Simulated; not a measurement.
The tantalum ion Ta2+, 71 electrons, occupied as [Xe] 4f14 5d2 6p1 (not the ground configuration). Method: scalar-relativistic Kohn-Sham, Wu-Cohen GGA, spin-polarised, spherical densities, finite nucleus; open shells are filled with parallel spins first (spin-orbit coupling, left out, can overturn this in heavy ions); Fermi nuclear charge, rms radius 5.3507 fm; computed with a radial shooting solver on a logarithmic mesh with Libxc functionals.

Local quantities along the radius. ELF = 1/(1 + alpha^2) is the electron localisation function; alpha = (tau - tau_W)/tau_unif compares the Pauli kinetic energy density with that of the uniform gas (summed over spins); r v_xc is r times the local exchange-correlation potential of spin up (hartree bohr). tau is taken from the large components.

r (bohr)    ELF    alpha   r v_xc
0.001482  0.999  0.02559  -0.1507
0.001726  0.999  0.02694  -0.1647
0.002009  0.999  0.02867  -0.1805
0.002339  0.999  0.03090  -0.1982
0.002745  0.999  0.03395  -0.2190
0.003195  0.999  0.03774  -0.2407
0.00372   0.998  0.04272  -0.2645
0.00433   0.998  0.04937  -0.2901
0.005041  0.997  0.05838  -0.3173
0.005869  0.995  0.07087  -0.3456
0.006887  0.992  0.08971  -0.3761
0.008018  0.987   0.1160  -0.4049
0.009334  0.976   0.1555  -0.4328
0.01087   0.955   0.2161  -0.4587
0.01265   0.912   0.3109  -0.4820
0.01473   0.826   0.4591  -0.5021
0.01728   0.674   0.6960  -0.5202
0.02012   0.502   0.9961  -0.5359
0.02342   0.374    1.292  -0.5520
0.02727   0.330    1.423  -0.5722
0.03174   0.374    1.295  -0.6109
0.03725   0.498    1.004  -0.6814
0.04337   0.634   0.7596  -0.7591
0.05048   0.723   0.6195  -0.8266
0.05877   0.740   0.5924  -0.8739
0.06842   0.677   0.6913  -0.8979
0.07965   0.529   0.9440  -0.9038
0.09347   0.375    1.291  -0.9044
0.1088    0.353    1.354  -0.9335
0.1267    0.472    1.057   -1.034
0.1475    0.639   0.7523   -1.149
0.1717    0.723   0.6186   -1.215
0.1999    0.684   0.6802   -1.212
0.2346    0.472    1.059   -1.151
0.2731    0.276    1.620   -1.086
0.3179    0.314    1.477   -1.137
0.3701    0.538   0.9261   -1.301
0.4308    0.691   0.6681   -1.419
0.5056    0.703   0.6496   -1.441
0.5886    0.608   0.8026   -1.378
0.6852    0.451    1.104   -1.279
0.7977    0.348    1.368   -1.197
0.9286    0.379    1.281   -1.171
1.081     0.501   0.9986   -1.179
1.269     0.594   0.8273   -1.159
1.477     0.571   0.8663   -1.099
1.719     0.433    1.143   -1.007
2.002     0.254    1.714  -0.9018
2.33      0.158    2.305  -0.8137
2.713     0.157    2.313  -0.7688
3.183     0.216    1.903  -0.7459
3.706     0.267    1.659  -0.6991
4.314     0.249    1.736  -0.5647
5.022     0.165    2.251  -0.4236
5.847     0.072    3.587  -0.4361
6.807     0.019    7.231  -0.3677
7.988     0.002    20.25  -0.2313
9.299     0.000    72.88  -0.1234

On this mesh the ELF has minima near r = 0.027, 0.11, 0.27, 0.80, 2.7 bohr, which separate the shells, and maxima near 0.059 (0.74), 0.17 (0.72), 0.51 (0.70), 1.3 (0.59), 3.7 (0.27).

Timing: the run behind this took 4.7 s of wall time on one thread (processor not recorded).
